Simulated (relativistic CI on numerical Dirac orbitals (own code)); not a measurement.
Sensitivity of the levels of Db XCII to α and to the nuclear radius

Calculated at this level of theory: Dirac-Coulomb-Breit CI, KLI orbitals optimised for each configuration, derivatives by finite differences, unscaled Slater integrals, QED left out (own radial code, finite nucleus).

Configurations in the expansion (outside the closed core [Ne]): 3s2.3p2, 3s2.3p.3d, 3s.3p3, 3s2.3d2, 3p4, 3s.3p2.3d, 3p2.3d2, 3s.3p.3d2. Levels of other configurations are missing.

With x = (α/α₀)² − 1 an excitation energy changes as ω = ω₀ + qx; K = 2q/ω₀ is the relative enhancement. Terms are leading LS components, so labels can repeat. The field-shift factor is F = δν/δ⟨r²⟩ for the transition from the lowest level.

Lowest level 3s2.3p2 3P_0.

```csv
Level,ω₀ (cm⁻¹),q (cm⁻¹),K,F (GHz/fm²)
3s2.3p2 3P_1,16730285,2.719e+07,3.25,-31100
3s2.3p2 1D_2,16832435,2.715e+07,3.23,-31100
3s.3p3 3P°_2,19331829,2.806e+07,2.9,-167000
3s2.3p.3d 3F°_2,19537059,2.746e+07,2.81,-40400
3s2.3p.3d 3D°_1,19567278,2.785e+07,2.85,-120000
3s2.3p.3d 3D°_1,20280569,2.787e+07,2.75,-88200
3s.3p2.3d 3D_1,22198945,2.84e+07,2.56,-177000
3s.3p2.3d 3D_2,22301615,2.842e+07,2.55,-177000
3s2.3p.3d 3P°_2,23059891,3.095e+07,2.68,-30900
3s2.3p.3d 3F°_3,23095409,3.096e+07,2.68,-30000
3s.3p2.3d 3D_3,25671109,3.189e+07,2.48,-176000
3s.3p2.3d 3D_2,25864755,3.197e+07,2.47,-177000
3s2.3p2 3P_2,33686719,5.448e+07,3.23,-63800
3s2.3p2 1S_0,33944841,5.451e+07,3.21,-63800
3s.3p3 3D°_2,35903769,5.524e+07,3.08,-197000
3s.3p3 3D°_3,36168425,5.526e+07,3.06,-199000
3s.3p3 3P°_0,36238261,5.513e+07,3.04,-167000
3s.3p3 1D°_2,36385043,5.503e+07,3.02,-138000
3s2.3p.3d 3P°_1,36441701,5.508e+07,3.02,-147000
3s.3p3 3P°_1,36669101,5.535e+07,3.02,-207000
3s2.3p.3d 3F°_3,36793381,5.482e+07,2.98,-70100
3s2.3p.3d 3P°_0,36967713,5.503e+07,2.98,-102000
3s2.3p.3d 3P°_1,36986571,5.511e+07,2.98,-125000
```

At this charge energies of transitions that change n are usually good to better than 1 %, and those within a shell (Δn = 0) to a few per cent.
